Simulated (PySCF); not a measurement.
Continuum solvent and chemical shifts

Atoms are numbered as in `[BH2:1][C:2]#[C:3][C:4]#[C:5][CH3:6]` (H(Xn): hydrogen on atom n).

GIAO PBE0/pcSseg-1 in PySCF 2.14.0 with density-fitted response routines on one PBE0-D3(BJ)/def2-SVP conformer, non-relativistic, equivalent nuclei averaged. Solvents enter as an IEF-PCM continuum (acetone with ε = 20.5, acetonitrile with ε = 35.7) around the gas-phase geometry. Shifts are referred to BF3·OEt2, TMS computed in the same medium.

Gas phase, δ in ppm: B1 66.5, C3 147.4, C5 115.8, C2 91.2, C4 70.2, C6 7.1, H(B1) 6.64, H(C6) 2.33. Dipole moment 3.14 D.

Problem. How does each δ change in the continuum?

Solution. 
```csv
atoms,environment,"Δδ, acetone","Δδ, acetonitrile"
B1,"boron bonded to C, 2 H",-0.1,-0.1
C3,alkyne carbon,-0.3,-0.3
C5,alkyne carbon,+9.0,+9.3
C2,alkyne carbon,-1.0,-1.0
C4,alkyne carbon,-1.9,-2.0
C6,propargylic methyl carbon,+0.8,+0.8
H(B1),hydrogen on a boron bonded to C,-0.05,-0.05
H(C6),hydrogen on a propargylic methyl carbon,+0.25,+0.26
```

Changes are relative to the gas phase. The dipole moment becomes 4.20 D in acetone, 4.23 D in acetonitrile.

Problem. Which nuclei move most (in ppm), and what does the model miss?

Solution. C5 (alkyne carbon, +9.3 ppm) in acetonitrile. A continuum only polarises the solute; specific hydrogen bonds, the anisotropy of aromatic solvents and changes of geometry or conformer are outside it.

Run times: 3 timed runs behind this (PBE0/pcSseg-1 NMR shielding; inputs of 11 atoms) needed 7.3 to 14 s of wall time each, on one thread of AMD EPYC 7B13 or Arm Neoverse V2. The hosts were shared with other jobs, which can slow a run.
